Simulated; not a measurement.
Reactions of `CS[Si](F)(F)Cl`.

Program: an electronic-structure code. Geometries: PBE0-D4/def2-TZVP. ΔE: electronic, gas phase. CCSD(T)/CBS adds triple-zeta CCSD(T) − MP2 to the extrapolated MP2 energy (def2 sets, frozen cores). This one scheme is used for every species, atoms too. Functionals use def2-TZVPP. No spin–orbit coupling; open shells (•) take unrestricted orbitals. Spin–orbit coupling would lower the free atoms: a little for C, Cl, F, S, Si. Bonds to Ge, Zn are less sure, by a few kJ/mol each and by 10 to 20 or more in all where they break to atoms, as the def2 sets lack core-valence functions. Scalar relativity is left out up to krypton. One conformer a species, not always the lowest.

```
                                                                           reaction  ωB97M-V (kJ/mol)  HF/CBS(def2) (kJ/mol)  r2SCAN-D4 (kJ/mol)
                                   `CS[Si](F)(F)Cl` → `[CH3]`• + `F[Si](F)([S])Cl`•               339                    196                 314
                   `CS[Si](F)(F)Cl` + `S[SiH2]Cl` → `F[Si](F)(Cl)S[SiH2]Cl` + CH₃SH                 1                      5                   2
                                       `CS[Si](F)(F)Cl` + H₂ → `CS[SiH](F)Cl` + H–F               129                    127                 135
           `CS[Si](F)(F)Cl` + `O[SiH2][GeH3]` → `CS[SiH](F)Cl` + `O[SiH2][GeH2][F]`                93                     96                  94
                `CS[Si](F)(F)Cl` + `C[O][Zn][F]` → `CO[Si](F)(F)SC` + `[F][Zn][Cl]`              -121                   -152                -115
                                   `CS[Si](F)(F)Cl` + H₂S → `F[Si](F)(S)Cl` + CH₃SH                 5                      0                   5
                                   `CS[Si](F)(F)Cl` + HCl → `CS[Si](F)(Cl)Cl` + H–F                49                     69                  50
                                                 `CS[Si](F)(F)Cl` → F₂ + `CS[Si]Cl`               955                   1035                 963
`CS[Si](F)(F)Cl` + `[F][Al]([SiH3])[Cl]` → `CS[Si](F)(F)F` + `[SiH3][Al]([Cl])[Cl]`               -28                    -43                 -30
                               `CS[Si](F)(F)Cl` → C• + Cl• + 2 F• + 3 H• + S• + Si•              3519                   2599                3521
```

Problem. Give the CCSD(T)/CBS values in the same order. (Estimate.)

Solution. The calculation gave: 338, 1, 124, 97, -123, 5, 46, 973, -30, 3513 kJ/mol.

Largest T1 diagnostic: 0.017, for `C[O][Zn][F]`.

Wall times of runs on species here (2 to 13 atoms): PBE0-D4/def2-TZVPP single point (23 runs), 0.05 to 11 s each on 2 to 4 threads, plus one NVIDIA H100 GPU for 2 of the runs; B97M-V/def2-TZVPP single point (20 runs), 0.15 to 49 s each on 2 to 4 threads; CCSD(T)/def2-TZVPP single point (21 runs), 0.1 s to 4.4 min each on 2 to 4 threads, plus one NVIDIA H100 GPU for 3 of the runs; PBE0-D4/def2-TZVP vibrational analysis (19 runs), 0.15 s to 3.5 min each on 2 to 4 threads. They ran on various AMD EPYC, Arm Neoverse and Intel Xeon processors (where recorded). Some hosts and some GPUs were shared with other jobs. The program was a development build.
